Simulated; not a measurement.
Re2+, 73 electrons, occupied as [Kr] 4d10 4f14 5p6 5d5 6s2 (not the ground configuration).

Method: scalar-relativistic Kohn-Sham, PBE, spin-unpolarised, spherical densities, point nucleus; computed with a radial shooting solver on a logarithmic mesh with Libxc functionals.

Energy parts (eV):
| part | energy |
|---|---|
| total | -454020.55 |
| kinetic | 501817.82 |
| electron-nucleus | -1121790.52 |
| Hartree | 174908.03 |
| exchange-correlation | -8955.87 |

Orbitals (lengths in bohr, moments of r in powers of bohr):
orbital  occ.  eigenvalue (eV)      <r^2>      <r>   <1/r>       <r^4>
1s          2        -71701.75  0.0004477  0.01803   88.80   5.452e-07
2s          2        -12458.49   0.006873  0.07620   20.77  0.00008160
2p          6        -10875.26   0.005708  0.06834   18.75  0.00006452
3s          2        -2909.053    0.04455   0.1974   7.694    0.002989
3p          6        -2442.283    0.04539   0.1979   7.086    0.003231
3d         10        -1913.576    0.03763   0.1792   6.690    0.002493
4s          2        -632.7002     0.2190   0.4405   3.274     0.06949
4p          6        -479.6339     0.2495   0.4685   2.971     0.09259
4d         10        -287.6122     0.2888   0.4995   2.649      0.1337
5p          6         -74.5845      1.543    1.170   1.127       3.567
4f         14         -74.1150     0.4044   0.5727   2.179      0.3574
5d          5         -28.7881      2.964    1.601  0.8094       14.80
6s          2         -23.3960      7.092    2.517  0.5075       73.41

The highest occupied level is 6s at -23.396 eV. The density falls to 0.001 e/bohr^3 at r = 4.04 bohr. Summed over all electrons, <r^2> = 49.53 bohr^2, which gives a Langevin (diamagnetic) susceptibility term of -39.2 x 10^-6 cm^3/mol.

Run on one thread of a shared host, so times are rough (Arm Neoverse V2): 0.15 s of CPU time, 0.15 s wall, 15 iterations on 2587 mesh points.
